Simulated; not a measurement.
Calculated with an electronic-structure code (gas phase, PBE0-D4/def2-TZVP geometries, no zero-point term in ΔE). CBS: MP2 limit from def2 TZ/QZ plus the TZ coupled-cluster correction, frozen cores. DFT in def2-TZVPP. Each species was taken in one conformer, which may not be the lowest.

Consider the formal exchange of groups at a B–C bond: `CB(C)CCl` + `B/C(C)=C/Cl` → `BB(C)CCl` + `CC(C)=CCl`.

CCSD(T)/CBS gives +0.82 eV.

Problem. Another level gave +0.80 eV. Which?
A. PBE-D4/def2-TZVPP
B. ωB97X-V/def2-TZVPP
C. B2PLYP/def2-TZVPP
D. MP2/def2-TZVPP

Solution. A. PBE-D4 0.80, MP2/def2-TZVPP 0.91, ωB97X-V 0.75, B2PLYP 0.85 eV.

Largest T1 diagnostic among the species: 0.011.

In def2-TZVPP, CCSD(T) changes the Hartree–Fock value by +0.08 eV (the triples alone add +0.03 eV) and MP2 changes it by +0.16 eV.

CCSD(T)/CBS has its own doubt, a few kJ/mol and more with outer-core shells, so smaller differences from it don't rank the levels.

Wall-clock times of runs on species here (11 to 13 atoms): PBE-D4/def2-TZVPP single point (4 runs), 1.6 to 3.4 s each; PBE0-D4/def2-TZVP vibrational analysis, 3.1 min. They ran on 4 threads of various Arm Neoverse and Intel Xeon processors. The hosts were shared, and the program was a development build.
